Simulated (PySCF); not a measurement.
## `C[n+]1cocc1Br`, [C₄H₅BrNO]+, charge +1

Geometry:
```csv
atom,x (Å),y (Å),z (Å)
C1,-1.656,0.039,0.094
N2,-0.234,-0.142,0.033
C3,0.451,-1.267,0.158
O4,1.727,-1.054,0.048
C5,1.917,0.255,-0.158
C6,0.691,0.866,-0.173
Br7,0.201,2.641,-0.406
H8,-2.016,0.473,-0.841
H9,-2.144,-0.917,0.262
H10,-1.909,0.726,0.903
H11,0.058,-2.255,0.328
H12,2.915,0.634,-0.275
```

Total charge +1.

The calculation used GIAO KT3/pcSseg-1 magnetisability, rotational g tensor and spin-rotation constants, non-relativistic, gas phase (PySCF 2.14.0). Geometry: GFN2-xTB.

The calculation is non-relativistic, which matters for the atoms heavier than Zn. For an ion the centre-of-mass motion in the field is neglected.

(1) Give the nuclear spin-rotation constants along the inertial axes (H = +C I·J) beside the isotropic shieldings.

(2) How do the rotational constants and the g tensor change when H8, H9, H10, H11, H12 are replaced by deuterium?

Answers

(1) Rotational constants 3.7337, 1.2481, 0.9409 GHz. A star marks the isotopologue with that one atom substituted, in its own axes.
| atom | isotope | Caa (kHz) | Cbb (kHz) | Ccc (kHz) | mean (kHz) | σ (ppm) |
| --- | --- | --- | --- | --- | --- | --- |
| N2 | 14N | 0.477 | 0.221 | 0.055 | 0.251 | 45.6 |
| Br7 | 79Br | 2.703 | 3.375 | 1.704 | 2.594 | 1980.7 |
| H8 | 1H | -0.272 | -0.129 | -0.030 | -0.144 | 27.5 |
| H9 | 1H | -0.104 | -0.065 | -0.121 | -0.097 | 27.4 |
| H10 | 1H | -0.275 | -0.129 | -0.029 | -0.144 | 27.5 |
| H11 | 1H | 0.139 | -0.082 | -0.116 | -0.020 | 23.1 |
| H12 | 1H | -0.415 | 0.111 | -0.116 | -0.140 | 23.4 |
| C1 | 13C* | 0.695 | 0.176 | 0.154 | 0.342 | 149.7 |
| C3 | 13C* | 1.430 | 0.488 | 0.199 | 0.706 | 40.4 |
| O4 | 17O* | -1.557 | -0.514 | -0.086 | -0.719 | 16.2 |
| C5 | 13C* | 1.449 | 0.480 | 0.192 | 0.707 | 43.1 |
| C6 | 13C* | 1.522 | 0.414 | 0.195 | 0.710 | 51.2 |

For the geometry as given, no vibrational averaging.

(2) Constants 3.1115, 1.1987, 0.8748 GHz; g -0.0171, -0.0053, 0.0147, against -0.0199, -0.0054, 0.0160 before.

Timing: the PySCF run behind this (12 atoms in its input) needed 53 s of wall time on one thread of Arm Neoverse N1, with a peak memory of 0.67 GiB. The host was shared, so the time is rough.
